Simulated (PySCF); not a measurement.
PySCF input:

```python
from pyscf import gto, scf, dft

mol = gto.M(
    atom='''
    Si   -0.55320785    0.17136907   -0.17273039
    F     1.07473403   -0.08299006    0.27977855
    H    -0.70575794   -1.06312497   -1.11161160
    H    -1.22193838   -0.58913144    1.01183005
    ''',
    basis='def2-tzvpd',
    charge=-1,
    spin=0,
    verbose=4,
)

mf = dft.RKS(mol, xc='tpssh').density_fit(auxbasis='def2-universal-jkfit')
mf.grids.level = 3
mf.conv_tol = 1e-9
mf.max_cycle = 100
mf.max_memory = 1500
mf.kernel()
if not mf.converged:
    mf = mf.newton()
    mf.kernel(mf.make_rdm1())
mf.analyze()
```

Q: What final total energy does it print?

A: -390.65341 Eh (TPSSh/def2-TZVPD).
